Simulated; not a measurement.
`BC[SiH2]SC` → `BC` + `CS[SiH]` at 500 K and 1 bar (silylene formation by 1,1-elimination).

Gas-phase electronic energies from the program, PBE0-D4/def2-TZVP geometries. CCSD(T)/CBS is the MP2 limit (def2-TZVPP, def2-QZVPP) plus CCSD(T) − MP2 in def2-TZVPP, frozen cores. This one scheme is used for every species. One conformer a species, not always the lowest. Close contacts that the SMILES don't draw, and that count in the energies: S···B 2.10 Å in `BC[SiH2]SC`.

```
     species  CCSD(T)/CBS energy (Eh)  H − E (kJ/mol)  S (J/(mol·K))
`BC[SiH2]SC`               -793.18704           331.0          432.5
        `BC`                -65.83255           172.2          281.8
   `CS[SiH]`               -727.28803           154.1          338.3
```

H − E and S are ideal-gas, rigid-rotor, harmonic terms from PBE0-D4/def2-TZVP, for one conformer and one mirror image of each species. 1 Eh = 2625.50 kJ/mol, R = 8.31446 J/(mol·K).

Q: By hand: ΔE, ΔH, ΔS and ΔG.

A: ΔE = (-65.83255) + (-727.28803) − (-793.18704) = 0.06646 Eh = 174.5 kJ/mol. Δ(H − E) = 172.2 + 154.1 − 331.0 = -4.7, so ΔH = 169.8 kJ/mol. ΔS = 281.8 + 338.3 − 432.5 = 187.6 J/(mol·K). ΔG = 169.8 − 500 × (187.6)/1000 = 76.0 kJ/mol.

Q: By hand: the equilibrium constant, and the temperature at which ΔG would vanish if ΔH and ΔS stayed fixed.

A: log₁₀ K = −ΔG/(RT ln 10) = -7.9. ΔG = 0 at ΔH/ΔS = 905 K.

The number of gas molecules changes by +1, which sets the sign of ΔS. A doubt of 5 kJ/mol in ΔE shifts log₁₀ K by 0.5 here. Other conformers and mirror images would add mixing entropy, several J/(mol·K) or more a flexible species. These are equilibria of isolated gas molecules and say nothing of rates. Largest T1 diagnostic: 0.016 (customary marks: 0.02 for closed shells, 0.045 for open ones).

Wall times of runs on species here (7 to 14 atoms): PBE0-D4/def2-TZVPP single point (3 runs), 1.3 to 3.7 s each on 2 to 4 threads; CCSD(T)/def2-TZVPP single point (3 runs), 7 s to 7 min each on 2 to 4 threads; MP2/def2-QZVPP single point (2 runs), 7 to 33 s each on 4 threads; PBE0-D4/def2-TZVP vibrational analysis (3 runs), 34 s to 3.3 min each on 2 to 4 threads. They ran on Arm Neoverse V1 or Intel Xeon Platinum 8488C (where recorded). Some hosts were shared, so the times are rough. The program was a development build.
